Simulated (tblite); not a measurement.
Compound: C4H9NOSi.
Z-matrix (Å and degrees, GFN2-xTB geometry), rows numbered from 1:
```
C 
C   1  1.3237
Si  2  1.8866  1  127.27
N   3  1.7552  2  105.03  1    23.96
C   4  1.3492  3  114.76  2  -179.80
C   5  1.5093  4  116.76  3  -179.40
O   5  1.2144  4  119.13  3     0.85
H   1  1.0799  2  122.65  3   178.67
H   1  1.0788  2  122.03  3    -1.08
H   2  1.0825  1  117.68  3  -177.99
H   3  1.4610  2  110.38  1   -93.04
H   3  1.4611  2  109.84  1   140.31
H   4  1.0067  3  125.95  2     2.03
H   6  1.0881  5  110.16  4    54.22
H   6  1.0861  5  109.68  4   174.92
H   6  1.0888  5  109.57  4   -65.21
```

Method: GFN2-xTB as coded in tblite; computed harmonic values from a numerical Hessian at the method's own geometry, unscaled. Against measured fundamentals such values can be off by several per cent, at times by over 20. Modes of hydrogen on silicon can be 10 to 20 % off. One conformer, not necessarily the lowest.

Harmonic wavenumbers (cm⁻¹): 38.3, 77.4, 85.1, 92.3, 127.2, 146.2, 334.7, 365.4, 422.8, 503.2, 544.1, 570.3, 584.8, 632.5, 671.4, 751.9, 761.5, 820.6, 919.3, 957.0, 996.2, 1002.8, 1011.6, 1037.8, 1183.9, 1286.2, 1365.0, 1382.0, 1423.8, 1457.5, 1467.1, 1673.4, 1718.0, 2273.6, 2280.5, 3018.2, 3025.6, 3044.1, 3062.4, 3071.2, 3089.6, 3470.7.

A = 4826, B = 1176, C = 968.2 MHz; mass 115.045 u (most abundant isotopes); point group C1, symmetry number 1.

Zero-point energy?

Half the sum of the wavenumbers: 26374 cm⁻¹ = 75.41 kcal/mol.

Entropy at 298.15 K, 1 bar (ideal gas, RRHO, classical rotation)?

Translation 40.16, rotation 28.46, vibration 29.98: S = 98.6 cal/(mol K).

And Cp and H(298.15 K) − H(0)?

Cp = 36.00 cal/(mol K), of which vibrations give 28.05 (their classical limit is 42 R = 83.5); H(298.15 K) − H(0) = 6.82 kcal/mol without the zero-point energy, 4.45 from vibrations.

How do the functions run with temperature in this model?

```
T (K)  S (cal/(mol K))  Cp (cal/(mol K))  H − H(0) (kcal/mol)  G − H(0) (kcal/mol)  ln q(vib)
  100             70.4              19.1                 1.40                -5.64       2.24
  200             86.1              27.3                 3.70               -13.51       5.05
  300             98.8              36.2                 6.88               -22.77       7.63
  500            120.9              50.5                15.64               -44.80      12.49
  800            147.9              64.1                33.01               -85.27      19.16
 1000            162.8              70.0                46.46              -116.37      23.19
```

q(vib) and H(0) count from the zero-point level.

What must be added to the electronic energy to get the Gibbs energy at 298.15 K and 1 bar?

ZPE + [H(298.15 K) − H(0)] − T·S = 75.41 + 6.82 − 29.40 = 52.83 kcal/mol.

Which modes carry the vibrational entropy at 298.15 K?

38.3 cm⁻¹: 5.35; 77.4 cm⁻¹: 3.96; 85.1 cm⁻¹: 3.77; 92.3 cm⁻¹: 3.61; 127.2 cm⁻¹: 2.99; 146.2 cm⁻¹: 2.72 cal/(mol K); the other 36 give 7.59 together.

Hindered rotation and anharmonicity are outside this model. Other conformers, if any are populated, would add a mixing term that is left out. The structure is chiral; the term R ln 2 for an equal mix with its mirror image is left out.

Time and hardware: the GFN2-xTB harmonic vibrations run behind this (16 atoms in its input) took 0.82 s of wall time on one thread of Arm Neoverse N1. The host was shared with other jobs.
